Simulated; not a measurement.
Values are calculated unless marked as measured or tabulated.
Ru0.5+, 43.5 electrons, occupied as [Kr] 4d(up 4, down 3.5) (fractional occupations, a model configuration). Code: a radial shooting solver on a logarithmic mesh with Libxc functionals. Model: scalar-relativistic Kohn-Sham, PBE, spin-polarised, spherical densities, point nucleus.

Normalised radial functions P(r) = r R(r), r in bohr:

| r | 4s down | 4p up | 4d up |
|---|---|---|---|
| 0.003908 | 0.1237 | 0.0066 | 0.0000 |
| 0.004477 | 0.1369 | 0.0085 | 0.0001 |
| 0.005129 | 0.1508 | 0.0108 | 0.0001 |
| 0.005876 | 0.1653 | 0.0137 | 0.0001 |
| 0.006732 | 0.1802 | 0.0174 | 0.0002 |
| 0.007713 | 0.1951 | 0.0221 | 0.0003 |
| 0.008837 | 0.2094 | 0.0280 | 0.0004 |
| 0.01021 | 0.2233 | 0.0358 | 0.0006 |
| 0.01169 | 0.2344 | 0.0449 | 0.0009 |
| 0.0134 | 0.2425 | 0.0562 | 0.0013 |
| 0.01535 | 0.2463 | 0.0700 | 0.0019 |
| 0.01758 | 0.2445 | 0.0866 | 0.0027 |
| 0.02014 | 0.2354 | 0.1064 | 0.0039 |
| 0.02308 | 0.2176 | 0.1296 | 0.0056 |
| 0.02644 | 0.1893 | 0.1565 | 0.0080 |
| 0.03029 | 0.1494 | 0.1867 | 0.0113 |
| 0.03471 | 0.0970 | 0.2199 | 0.0160 |
| 0.03976 | 0.0322 | 0.2549 | 0.0223 |
| 0.04592 | -0.0483 | 0.2920 | 0.0315 |
| 0.05261 | -0.1321 | 0.3243 | 0.0431 |
| 0.06028 | -0.2182 | 0.3503 | 0.0583 |
| 0.06906 | -0.2989 | 0.3654 | 0.0779 |
| 0.07912 | -0.3643 | 0.3642 | 0.1024 |
| 0.09064 | -0.4033 | 0.3413 | 0.1324 |
| 0.1038 | -0.4042 | 0.2914 | 0.1678 |
| 0.119 | -0.3578 | 0.2114 | 0.2081 |
| 0.1363 | -0.2590 | 0.1011 | 0.2516 |
| 0.1562 | -0.1103 | -0.0351 | 0.2956 |
| 0.1804 | 0.0876 | -0.1960 | 0.3382 |
| 0.2066 | 0.2884 | -0.3463 | 0.3690 |
| 0.2367 | 0.4700 | -0.4732 | 0.3841 |
| 0.2712 | 0.5953 | -0.5527 | 0.3766 |
| 0.3107 | 0.6304 | -0.5626 | 0.3407 |
| 0.356 | 0.5526 | -0.4880 | 0.2721 |
| 0.4079 | 0.3583 | -0.3260 | 0.1699 |
| 0.4673 | 0.0673 | -0.0885 | 0.0375 |
| 0.5354 | -0.2789 | 0.1977 | -0.1177 |
| 0.6134 | -0.6247 | 0.4947 | -0.2842 |
| 0.7027 | -0.9126 | 0.7604 | -0.4477 |
| 0.8115 | -1.1042 | 0.9659 | -0.6010 |
| 0.9298 | -1.1536 | 1.0612 | -0.7121 |
| 1.065 | -1.0810 | 1.0536 | -0.7805 |
| 1.22 | -0.9181 | 0.9575 | -0.8031 |
| 1.398 | -0.7100 | 0.8017 | -0.7837 |
| 1.602 | -0.5005 | 0.6203 | -0.7306 |
| 1.835 | -0.3210 | 0.4437 | -0.6542 |
| 2.103 | -0.1864 | 0.2928 | -0.5644 |
| 2.409 | -0.0973 | 0.1773 | -0.4699 |
| 2.76 | -0.0452 | 0.0978 | -0.3772 |
| 3.187 | -0.0174 | 0.0465 | -0.2865 |
| 3.652 | -0.0061 | 0.0205 | -0.2116 |
| 4.184 | -0.0018 | 0.0079 | -0.1490 |
| 4.793 | -0.0004 | 0.0026 | -0.0994 |
| 5.491 | -0.0001 | 0.0007 | -0.0621 |
| 6.291 | 0.0000 | 0.0002 | -0.0359 |

4s down: eigenvalue -78.143 eV, 3 radial nodes at r = 0.0422, 0.170, 0.480 bohr, <r> = 1.02 bohr, 90 % of the charge inside 1.49 bohr. 4p up: eigenvalue -48.577 eV, 2 radial nodes at r = 0.151, 0.488 bohr, <r> = 1.13 bohr, 90 % of the charge inside 1.68 bohr. 4d up: eigenvalue -7.664 eV, 1 radial node at r = 0.484 bohr, <r> = 1.72 bohr, 90 % of the charge inside 2.83 bohr.

The run behind this took 0.18 s of wall time on one thread (processor not recorded).
